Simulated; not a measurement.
The numbers below are computed, except where a source is named.
All-electron atom: Ca III in [Ne] 3p6 4f2 (not the ground configuration).

Level of theory: Dirac Kohn-Sham, PBE, spin-unpolarised, spherical densities, finite nucleus; open shells fill j = l - 1/2 first; Fermi nuclear charge, rms radius 3.4776 fm (a radial shooting solver on a logarithmic mesh with Libxc functionals).

Energy parts (eV):
total: -18358.231
kinetic: 18503.520
electron-nucleus: -42947.539
Hartree: 7025.237
exchange-correlation: -939.449

Orbitals (lengths in bohr, moments of r in powers of bohr; r(max) is where P^2 peaks):
\begin{tabular}{lrrrrr}
orbital & occ. & eigenvalue (eV) & r(max) & <r> & small-component weight \\ \hline
1s1/2 & 2 & -3997.211 & 0.05027 & 0.07683 & 5.11e-03 \\
2s1/2 & 2 & -460.6114 & 0.2997 & 0.3635 & 8.60e-04 \\
2p1/2 & 2 & -383.6363 & 0.2450 & 0.3252 & 8.38e-04 \\
2p3/2 & 4 & -379.9334 & 0.2470 & 0.3278 & 8.31e-04 \\
3p1/2 & 2 & -65.5281 & 0.9996 & 1.155 & 1.65e-04 \\
3p3/2 & 4 & -65.0614 & 1.005 & 1.161 & 1.64e-04 \\
4f5/2 & 2 & -7.4201 & 4.223 & 4.738 & 1.28e-05 \\
4f7/2 & 0 & -7.4198 & 4.223 & 4.738 & 1.28e-05 \\
\end{tabular}

The highest occupied level is 4f5/2 at -7.420 eV. Summed over all electrons, <r^2> = 61.20 bohr^2, which gives a Langevin (diamagnetic) susceptibility term of -48.5 x 10^-6 cm^3/mol. The electron density at the nucleus is 6103 e/bohr^3. The density falls to 0.001 e/bohr^3 at r = 5.48 bohr.

Cost: the run behind this took 0.06 s (wall time) on one thread of Arm Neoverse V2. The host was shared with other jobs.
